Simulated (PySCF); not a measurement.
Species: ZrCpBr3, C5H5Br3Zr (singlet state).
Geometry (PBE0-D3(BJ)/def2-SVP, Å), atoms numbered from 1 in this order:
```xyz
14
C5H5Br3Zr angstrom
Zr     0.0827    0.0010   -1.3269
C     -1.2500   -0.0908    0.7632
C     -0.5044    1.1129    0.8238
C      0.8667    0.7723    0.9037
C      0.9685   -0.6431    0.9086
C     -0.3390   -1.1758    0.8264
H     -2.3326   -0.1701    0.6635
H     -0.9133    2.1210    0.7849
H      1.7018    1.4717    0.9332
H      1.8947   -1.2154    0.9449
H     -0.6013   -2.2320    0.7906
Br     2.4388    0.0019   -2.1628
Br    -1.0161    1.9683   -2.4051
Br    -1.0159   -1.9657   -2.4047
```

The calculation used PySCF 2.14.0, PBE0-D3(BJ)/def2-SVP geometry optimisation, gas phase, def2 core potentials past Kr.

(1) Which atoms are bound to Zr1, and at what distances?

(2) List the angles at Zr1, the widest 15.

(3) Describe the arrangement about Zr1 in numbers.

(4) What are the other bond lengths?

(5) Give some angles away from the centre.

Answers

(1) 8 atoms: C2 2.481 Å, C4 2.487 Å, C5 2.489 Å, C6 2.490 Å, C3 2.491 Å, Br14 2.497 Å, Br13 2.498 Å, Br12 2.500 Å. The nearest atom not counted as bound is H7, at 3.13 Å.

(2) 
| angle | degrees | distance of the outer atoms (Å) |
| --- | --- | --- |
| C2–Zr1–Br12 | 142.0 | 4.71 |
| C4–Zr1–Br14 | 140.4 | 4.69 |
| C5–Zr1–Br13 | 138.4 | 4.66 |
| C6–Zr1–Br13 | 132.1 | 4.56 |
| C3–Zr1–Br14 | 128.3 | 4.49 |
| C3–Zr1–Br12 | 120.7 | 4.34 |
| C6–Zr1–Br12 | 116.7 | 4.25 |
| C5–Zr1–Br14 | 109.9 | 4.08 |
| C4–Zr1–Br13 | 106.4 | 3.99 |
| Br12–Zr1–Br14 | 105.7 | 3.98 |
| Br12–Zr1–Br13 | 105.7 | 3.98 |
| Br13–Zr1–Br14 | 103.9 | 3.93 |
| C2–Zr1–Br13 | 99.0 | 3.79 |
| C2–Zr1–Br14 | 95.6 | 3.69 |
| C4–Zr1–Br12 | 90.2 | 3.53 |

(3) Angles from 33.0° to 142.0°. Some of the bound atoms are bonded to each other.

(4) C2–C3 and 4 like bonds 1.417 Å. (A selection.)

(5) Zr1–C2–C3 73.9°, C3–C2–C6 108.1°.

Point group: near Cs, missed by 0.23 Å at most; the miss may be what the optimiser left on a soft mode. Charge 0, singlet. No PBE0-D3(BJ)/def2-SVP frequencies stand behind this structure, so it isn't proved a minimum.

Time and hardware: the PBE0-D3(BJ)/def2-SVP geometry optimisation behind this (14 atoms in its input) needed 9.8 min (wall time) on one thread of Arm Neoverse V2, with a peak memory of 1.5 GiB. The host was shared with other jobs, which can slow a run.
